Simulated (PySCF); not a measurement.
**From computed data to an observable: oscillator strength and radiative lifetime**

Al(H)(OH)2(OH2) (AlH₅O₃), SMILES O.[OH][AlH][OH] (of its parts, which are bonded in the computed structure), neutral, multiplicity 1.

The structure is a stationary point at B3LYP-D3(BJ)/def2-SVP. One conformer was computed; it need not be the lowest.

TDA-ωB97X/def2-SVPD in PySCF puts the first singlet state with f over 0.02 at 7.64 eV (vertical), with the transition dipole (-0.795, 0.370, 0.000) in atomic units.

Find the oscillator strength, the wavelength and the radiative lifetime that this transition would have in vacuum if emission retraced absorption.


|μ|² = 0.7689 au, so |μ| = 2.23 D. ΔE = 7.64/27.211 = 0.2808 hartree. f = (2/3) ΔE |μ|² = 0.144 (the program prints 0.144).
λ = 1239.84/7.64 = 162 nm; ν = 61621 cm⁻¹.
Einstein's coefficient A = 0.6670 ν² f s⁻¹ (ν in cm⁻¹) = 3.6e8 s⁻¹, so τ = 1/A = 2.7 ns. This state is S2; the lower singlet has f = 0.013. The figure is the radiative limit of this one transition; relaxation, internal conversion, crossing to triplets and a medium change what is measured.
